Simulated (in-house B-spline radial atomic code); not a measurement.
Atomic self-consistent-field run: Th II (Th+). Method: scalar-relativistic (X2C) PW91, spin-polarised, spherical fractional occupations, Fermi nucleus of rms radius 5.7848 fm. Calculated with an all-electron radial atomic-structure program (B-spline basis).

Command:
```bash
python run_scf.py task.json out
```
Settings (nuclear radius in fm, mass in u):
```
Z                90
configuration    [Rn] 6d1 7s2
hamiltonian      x2c
method           pw91,pw91
spin_polarised   True
nucleus          fermi
rms_radius       5.7848
atomic_mass      232.03805
speed_of_light   137.035999084
```

Output (hartree, bohr):
```
 radial grid: 80 intervals, B-splines of order 8, outer radius 60 bohr

 iter        energy (Eh)    residual
    1      -26454.731399    1.29e+00
    2      -26457.280691    1.34e-01
    3      -26457.944365    4.34e-02
    4      -26457.999703    1.74e-02
    5      -26458.003127    4.84e-03
    6      -26458.004119    1.28e-03
    7      -26458.004177    1.75e-04
    8      -26458.004177    4.41e-05
    9      -26458.004177    7.47e-06
   10      -26458.004177    5.24e-07

 total energy                    -26458.00418
 kinetic                           32044.7867
 electron-nucleus                 -67945.5063
 Hartree                            9910.9998
 exchange-correlation               -468.2843

 orbital      occ     eigenvalue          <r>       <r^2>       <1/r>       r_max
 1s up      1.000     -4022.8261    0.0131747  0.00024989     135.401    0.007384
 1s down    1.000     -4022.8261    0.0131747  0.00024989     135.401    0.007384
 2s up      1.000      -745.9739    0.0582316  0.00409023     32.2949     0.04974
 2s down    1.000      -745.9733    0.0582315  0.00409023     32.2949     0.04974
 2p up      3.000      -629.3009    0.0540502  0.00359696     24.0546     0.04158
 2p down    3.000      -629.3004    0.0540501  0.00359695     24.0546     0.04158
 3s up      1.000      -187.2224     0.152101   0.0266332       11.43      0.1414
 3s down    1.000      -187.2221     0.152101   0.0266332       11.43      0.1414
 3p up      3.000      -154.4579     0.155323   0.0281096     9.28078      0.1429
 3p down    3.000      -154.4576     0.155323   0.0281096     9.28078      0.1429
 3d up      5.000      -122.9547     0.142127   0.0236252     8.42852       0.117
 3d down    5.000      -122.9543     0.142127   0.0236252     8.42852       0.117
 4s up      1.000       -47.2795     0.331739    0.124376     4.79585      0.3156
 4s down    1.000       -47.2790     0.331739    0.124376     4.79582      0.3156
 4p up      3.000       -36.4871     0.355057    0.143338     4.03073      0.3348
 4p down    3.000       -36.4866     0.355056    0.143337     4.03072      0.3348
 4d up      5.000       -24.6946     0.370809     0.15839     3.58091      0.3395
 4d down    5.000       -24.6941     0.370806    0.158387     3.58092      0.3395
 5s up      1.000       -10.6284     0.698402    0.545306     2.07615      0.6612
 5s down    1.000       -10.6266     0.698414    0.545329     2.07615      0.6612
 5p up      3.000        -7.3154     0.782627    0.687482      1.7464      0.7311
 5p down    3.000        -7.3137     0.782654    0.687521     1.74632      0.7311
 4f up      7.000       -12.3534     0.370538    0.161287     3.21892      0.2965
 4f down    7.000       -12.3527     0.370531    0.161279     3.21896      0.2965
 5d up      5.000        -3.6053     0.929922    0.982269     1.42237      0.8354
 5d down    5.000        -3.6037     0.929721    0.981681      1.4225      0.8355
 6s up      1.000        -1.9537      1.53625       2.633    0.872876       1.415
 6s down    1.000        -1.9456      1.53196     2.61785    0.875769       1.413
 6p up      3.000        -1.1388      1.86066     3.88411      0.6966       1.671
 6p down    3.000        -1.1246      1.85321     3.85395    0.700185       1.666
 6d up      1.000        -0.3600      2.84533     9.29167    0.447514       2.357
 7s up      1.000        -0.3787      3.69975      15.272    0.343337       3.344
 7s down    1.000        -0.3627      3.74562     15.6662    0.338317       3.368
```

Run time, properties included: 0.73 s on 1 thread of Arm Neoverse N1, on a shared host.

One-electron X2C: radii and densities carry no picture-change correction, so inner-shell <1/r> comes out high (for 1s by about 2 % at Z = 33, 5 % at 54, 10 % at 75, 30 % at 118) and <r> low.
